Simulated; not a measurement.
Values are calculated unless marked as measured or tabulated.
All-electron atom: the niobium ion Nb3+ in [Ar] 3d10 4s2 4p5 4d2 4f1 (not the ground configuration).

Level of theory: scalar-relativistic Kohn-Sham, PW91, spin-polarised, spherical densities, finite nucleus; open shells are filled with parallel spins first (spin-orbit coupling, left out, can overturn this in heavy ions); Fermi nuclear charge, rms radius 4.324 fm (a radial shooting solver on a logarithmic mesh with Libxc functionals).

Energy parts (Ry):
part                        energy
total                  -7633.13320
kinetic                 7859.37903
electron-nucleus      -18278.28501
Hartree                 3021.99044
exchange-correlation    -236.21767

Orbitals (lengths in bohr, moments of r in powers of bohr; <r^-3> diverges for s and p1/2; r(90%) holds 90 % of the orbital's charge):
orbital  occ.  eigenvalue (Ry)      <r^4>   <r^-3>  r(90%)   <1/r>
1s up       1        -1385.686  7.986e-06        -  0.0646   42.40
1s down     1        -1385.674  7.986e-06        -  0.0646   42.40
2s up       1        -196.4850   0.001493        -   0.244   9.526
2s down     1        -196.4580   0.001492        -   0.244   9.527
2p up       3        -175.8031   0.001070     2348   0.224   9.274
2p down     3        -175.7770   0.001070     2348   0.224   9.274
3s up       1        -35.30252    0.07860        -   0.655   3.254
3s down     1        -35.27707    0.07843        -   0.655   3.254
3p up       3        -28.54034    0.08753    384.8   0.674   3.093
3p down     3        -28.51183    0.08721    384.7   0.674   3.093
3d up       5        -17.48258    0.09943    50.65   0.693   2.858
3d down     5        -17.44637    0.09849    50.67   0.692   2.859
4s up       1         -7.19367      3.129        -    1.64   1.198
4s down     1         -6.98012      3.093        -    1.64   1.207
4p up       3         -5.37436      4.806    57.05    1.83   1.073
4p down     2         -5.14874      4.808    58.02    1.83   1.079
4d up       2         -2.76478      15.01    4.860    2.44  0.8160
4d down     0         -2.53993      15.85    4.814    2.49  0.8102
4f up       1         -0.94369      331.4  0.09999    5.35  0.3524
5s up       0         -2.16056      89.87        -    3.80  0.4934
5s down     0         -2.00504      85.68        -    3.74  0.4935
5p up       0         -1.69906      158.1    10.40    4.38  0.4269

The highest occupied level is 4f up at -12.840 eV. The configuration is held as typed, so some empty levels lie below it. Spin moment in Bohr magnetons: 4.

Cost: the run behind this took 0.26 s of wall time on one thread (processor not recorded).
